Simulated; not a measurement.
Reactions of `C[SiH](C)O[SiH3]`.

Program: an electronic-structure code. Geometries: PBE0-D4/def2-TZVP. ΔE: electronic, gas phase. CBS: MP2 limit from def2 TZ/QZ plus the TZ coupled-cluster correction, frozen cores. This one scheme is used for every species, atoms too. Open shells (•) are unrestricted, without spin–orbit coupling. Spin–orbit coupling would lower the free atoms: a little for C, O, Si. Elements past krypton have def2 core potentials. Bonds to I, Te, Zn are less sure, by a few kJ/mol each and by 10 to 20 or more in all where they break to atoms, as the def2 sets lack core-valence functions. Scalar relativity is left out up to krypton. Each species was taken in one conformer, which may not be the lowest.

Order these by ΔE at CCSD(T)/CBS, lowest first. (Estimate.)
A. `C[SiH](C)O[SiH3]` + `NBCN` → `CNBCN` + `C[SiH2]O[SiH3]`
B. `C[SiH](C)O[SiH3]` + `BN` → `BN[SiH](C)C` + `O[SiH3]`
C. `C[SiH](C)O[SiH3]` + HI → `C[SiH](C)I` + `O[SiH3]`
D. `C[SiH](C)O[SiH3]` + H₂ → `C[SiH2]C` + `O[SiH3]`
E. `C[SiH](C)O[SiH3]` + NH₃ → `C[SiH](N)O[SiH3]` + CH₄
F. `C[SiH](C)O[SiH3]` → 2 C• + 10 H• + O• + 2 Si•
G. `C[SiH](C)O[SiH3]` + `C=C(N)[TeH]` → `C=C(N)[Te]C` + `C[SiH2]O[SiH3]`
H. `C[SiH](C)O[SiH3]` + `C[O][Zn][O][SiH3]` → `CO[SiH](C)C` + `[SiH3][O][Zn][O][SiH3]`

E (-16.0 kcal/mol), H (-3.2 kcal/mol), C (+4.3 kcal/mol), G (+8.7 kcal/mol), B (+16.8 kcal/mol), A (+19.3 kcal/mol), D (+24.2 kcal/mol), F (+1312.3 kcal/mol).

Largest T1 diagnostic: 0.016, for `C[O][Zn][O][SiH3]`.

Wall times of runs on species here (2 to 15 atoms): PBE0-D4/def2-TZVP relaxation (19 runs), 0.15 s to 3 min each on 2 to 4 threads, plus one NVIDIA H100 GPU for 4 of the runs; PBE0-D4/def2-TZVP vibrational analysis (14 runs), 0.15 s to 6.1 min each on 2 to 4 threads, plus one NVIDIA H100 GPU for 2 of the runs. They ran on various AMD EPYC, Arm Neoverse and Intel Xeon processors (where recorded). Some hosts and some GPUs were shared, and the program was a development build.
